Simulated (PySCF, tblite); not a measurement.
Isomers of C4H6F3O2P. All values are computed: GFN2-xTB (tblite) harmonic vibrations without scaling, gas phase. The method is semi-empirical: single wavenumbers can be off by several per cent or more. One conformer each.

Electronic energies: PBE0/pcSseg-1 single points on the GFN2-xTB geometries (PySCF, gas phase).

| SMILES | electronic energy, lowest = 0 (kJ/mol) |
| --- | --- |
| CC(=O)[P@](C)(=O)C(F)(F)F | 69.6 |
| C=CC[P@@](=O)(O)C(F)(F)F | 43.2 |
| C=C[P@](=O)(O)CC(F)(F)F | 0.0 |
| C=C(C)[P@@](=O)(O)C(F)(F)F | 37.4 |
| O=[P@@](O)(C1CC1)C(F)(F)F | 44.5 |
| CC[P@](=O)(O)C(F)=C(F)F | 108.2 |

Problem. How do GFN2-xTB zero-point energies change the relative energies?

Solution. 
```
                    SMILES  ZPE (kJ/mol)  of it from modes above 1550 cm⁻¹  electronic (kJ/mol)  with ZPE, lowest = 0 (kJ/mol)  lowest mode (cm⁻¹)  rings
   C=C[P@](=O)(O)CC(F)(F)F         263.4                             122.7                  0.0                            0.0                  47      0
C=C(C)[P@@](=O)(O)C(F)(F)F         263.5                             122.8                 37.4                           37.5                  29      0
  C=CC[P@@](=O)(O)C(F)(F)F         263.4                             122.6                 43.2                           43.1                  35      0
 O=[P@@](O)(C1CC1)C(F)(F)F         269.0                             113.6                 44.5                           50.0                  28      1
 CC(=O)[P@](C)(=O)C(F)(F)F         261.2                             118.8                 69.6                           67.3                  29      0
   CC[P@](=O)(O)C(F)=C(F)F         266.9                             122.0                108.2                          111.6                  25      0
```

The zero-point energies span 7.8 kJ/mol, from `CC(=O)[P@](C)(=O)C(F)(F)F` to `O=[P@@](O)(C1CC1)C(F)(F)F`. The order is unchanged.

Problem. And how do the electronic energies of GFN2-xTB itself compare?

Solution. `C=C[P@](=O)(O)CC(F)(F)F` 4.8; `C=C(C)[P@@](=O)(O)C(F)(F)F` 13.4; `C=CC[P@@](=O)(O)C(F)(F)F` 24.0; `O=[P@@](O)(C1CC1)C(F)(F)F` 0.0; `CC(=O)[P@](C)(=O)C(F)(F)F` 80.5; `CC[P@](=O)(O)C(F)=C(F)F` 41.7 kJ/mol, lowest = 0. Against the energies above, taken from the same isomer `C=C[P@](=O)(O)CC(F)(F)F`, the largest difference is 71.3 kJ/mol.

Problem. What do entropy and thermal enthalpy add at 298.15 K and 1 bar (rigid rotor, harmonic oscillator, one conformer each)?

Solution. 
```csv
SMILES,point group,symmetry number,S (J/(mol K)),H − H(0) (kJ/mol),ZPE + H − H(0) − TS (kJ/mol)
C=C[P@](=O)(O)CC(F)(F)F,C1,1,449.4,33.11,162.6
C=C(C)[P@@](=O)(O)C(F)(F)F,C1,1,463.9,34.68,159.9
C=CC[P@@](=O)(O)C(F)(F)F,C1,1,458.3,33.85,160.6
O=[P@@](O)(C1CC1)C(F)(F)F,C1,1,446.7,32.16,167.9
CC(=O)[P@](C)(=O)C(F)(F)F,C1,1,471.6,35.36,156.0
```

Not tabulated: `CC[P@](=O)(O)C(F)=C(F)F` (lowest mode only 25 cm⁻¹).

Wall time of the runs with 16 atoms in the input, where recorded: PBE0/pcSseg-1 NMR shielding in PySCF (6 runs), 24 to 93 s each. They ran on one thread of various AMD EPYC and Arm Neoverse processors (where recorded). Each time covers all that its run computed. Some hosts were shared with other jobs, which can slow a run.
